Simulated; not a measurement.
`C[SiH2]C(F)Cl` and `C[SiH2]C(N)F` differ in one atom or group.

PBE0-D4/def2-TZVP geometries, multiplicity 1. Each molecule was computed in one conformer, which needn't be the lowest.

| property | `C[SiH2]C(F)Cl` |
| --- | --- |
| HOMO energy (PBE/def2-TZVPP) / eV | -6.78 |
| LUMO energy (ωB97M-V/def2-TZVPP) / eV | 1.87 |
| HOMO energy (ωB97M-V/def2-TZVPP) / eV | -10.45 |
| LUMO energy (PBE/def2-TZVPP) / eV | -0.80 |
| HOMO–LUMO gap (PBE/def2-TZVPP) / eV | 5.97 |
| size of the dipole moment (PBE/def2-TZVPP) / D | 1.46 |

Problem. What does the change do to each property? (Best estimate.)

Solution. The calculation gave: 
| property | `C[SiH2]C(N)F` | shift |
| --- | --- | --- |
| HOMO energy (PBE/def2-TZVPP) / eV | -6.37 | 0.41 |
| LUMO energy (ωB97M-V/def2-TZVPP) / eV | 2.04 | 0.17 |
| HOMO energy (ωB97M-V/def2-TZVPP) / eV | -10.25 | 0.20 |
| LUMO energy (PBE/def2-TZVPP) / eV | -0.22 | 0.58 |
| HOMO–LUMO gap (PBE/def2-TZVPP) / eV | 6.14 | 0.17 |
| size of the dipole moment (PBE/def2-TZVPP) / D | 1.44 | -0.02 |

With PBE0 the HOMO rises by 0.32 eV and the LUMO rises by 0.42 eV, so the gap widens by about 0.10 eV. PBE moves the HOMO by 0.41 eV and ωB97M-V by 0.20 eV. Dipoles are sizes alone; their direction can turn.

Positive LUMOs are unbound, so they and the gaps depend on the basis.

Wall times of runs on species here (11 to 13 atoms): PBE0-D4/def2-TZVPP single point (2 runs), 2.6 to 3 s each; wB97M-V/def2-TZVPP single point (2 runs), 10 to 11 s each; PBE0-D4/def2-TZVP relaxation (2 runs), 21 to 33 s each. They ran on 4 threads of Arm Neoverse V2. The hosts were shared, and the program was a development build.
